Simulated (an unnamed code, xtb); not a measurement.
PBE-D3(BJ) against CCSD(T) for BH3N, multiplicity 2. Each level is taken at its own relaxed geometries (xtb for GFN2-xTB; the unnamed code for the rest; where no basis is named, def2-TZVP; correlated levels with the program's default frozen cores; DFT functionals carry a dispersion term only where D3 is named; B3LYP without a tag has the VWN-RPA local term).

The structure compared is the lowest at CCSD(T) among those that both levels reach and that pass the checks made (modes over 15 cm⁻¹, clear bonding, no singlet with degenerate open orbitals and, where defined, T1 under 0.022 for singlets or 0.03 for open shells and <S²> within 0.1 of the pure value). Its geometry at PBE-D3(BJ):

```xyz
5

B     -0.4687     0.0495     0.0638
N      0.8015    -0.2844    -0.1224
H     -1.3616    -0.7705     0.1234
H     -0.7701     1.2288     0.1826
H      1.7990    -0.2236    -0.2475
```
Charge 0, spin multiplicity 2.

| quantity | GFN2-xTB | B3LYP/6-31G* | PBE-D3(BJ) | PBE0-D3(BJ) | MP2 | CCSD(T) |
|---|---|---|---|---|---|---|
| mean B–H bond (Å) | 1.183 | 1.207 | 1.218 | 1.207 | 1.197 | ? |
| mean N–B bond (Å) | 1.305 | 1.336 | 1.326 | 1.329 | 1.347 | ? |
| mean N–H bond (Å) | 0.995 | 1.003 | 1.007 | 0.999 | 1.001 | ? |
| highest mode (cm⁻¹) | 3620 | 3772 | 3677 | 3787 | 3764 | ? |
| harmonic zero-point energy (kcal/mol) | 19.29 | 19.23 | 18.62 | 19.19 | 19.66 | ? |

### Question
Estimate the withheld CCSD(T) values from the levels shown.

### Answer

- mean B–H bond (Å), CCSD(T): 1.205
- mean N–B bond (Å), CCSD(T): 1.344
- mean N–H bond (Å), CCSD(T): 1.003
- highest mode (cm⁻¹), CCSD(T): 3727
- harmonic zero-point energy (kcal/mol), CCSD(T): 19.30

PBE-D3(BJ) − CCSD(T): mean B–H bond (Å) +0.014; mean N–B bond (Å) -0.017; mean N–H bond (Å) +0.004; highest mode (cm⁻¹) -50; harmonic zero-point energy (kcal/mol) -0.68.

The ab initio and DFT runs are unrestricted. Only some starts were tried; other isomers or loose complexes may lie lower. Modes are matched by rank, not by symmetry. 

CCSD(T) is a level with limits of its own, so these are differences from it and not errors. Differences are taken before rounding.
Like structures have the same bonds, angles within 12° and torsions within 30°; open shells and d-metal species must also agree within 0.045 Å and 12 % in the top mode, and such a diatomic may not be both longer by over 0.015 Å and stiffer by over 3 % at one level, to screen out the grossest mismatches of electronic state.
GFN2-xTB: This xTB method has no spin polarisation; the multiplicity only sets the occupations.
Bonds are judged by distance (1.2 times the sum of covalent radii, 1.32 for bridging hydrogen, 1.5 where pieces are held stiffly; atoms across a flat four-ring of two O, N, S or halogen bridges, and doubly bridged s-block atoms, are not joined).
